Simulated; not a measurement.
The numbers below are computed, except where a source is named.
Species: Th87+. Configuration: [He] 2s1 (the NIST ground configuration).

Level of theory: non-relativistic Kohn-Sham, exchange-only PBE, spin-polarised, spherical densities, point nucleus; open shells are filled with parallel spins first (spin-orbit coupling, left out, can overturn this in heavy ions); relativity is left out, which matters for an element this heavy (a radial shooting solver on a logarithmic mesh with Libxc functionals).

Energy parts (eV):
total: -245443.89
kinetic: 245443.89
electron-nucleus: -493397.75
Hartree: 4243.33
exchange: -1733.37

Orbitals (lengths in bohr, moments of r in powers of bohr; r(90%) holds 90 % of the orbital's charge):
orbital	occ.	eigenvalue (eV)	<r^2>	<r>	r(90%)	<r^4>
1s up	1	-107626.4	0.0003744	0.01675	0.0297	3.514e-07
1s down	1	-107600.3	0.0003743	0.01675	0.0297	3.512e-07
2s up	1	-26450.27	0.005329	0.06758	0.103	0.00004645

The highest occupied level is 2s up at -26450 eV. Virial ratio -V/T = 2.00000. The spin density at the nucleus is 28151 e/bohr^3 (1s 23, 2s 28128). Summed over all electrons, <r^2> = 0.006078 bohr^2, which gives a Langevin (diamagnetic) susceptibility term of -0.00481 x 10^-6 cm^3/mol. The density falls to 0.001 e/bohr^3 at r = 0.25 bohr. Spin moment in Bohr magnetons: 1. The electron density at the nucleus is 4.887e+05 e/bohr^3.

The run behind this took 0.08 s on one thread (processor not recorded).
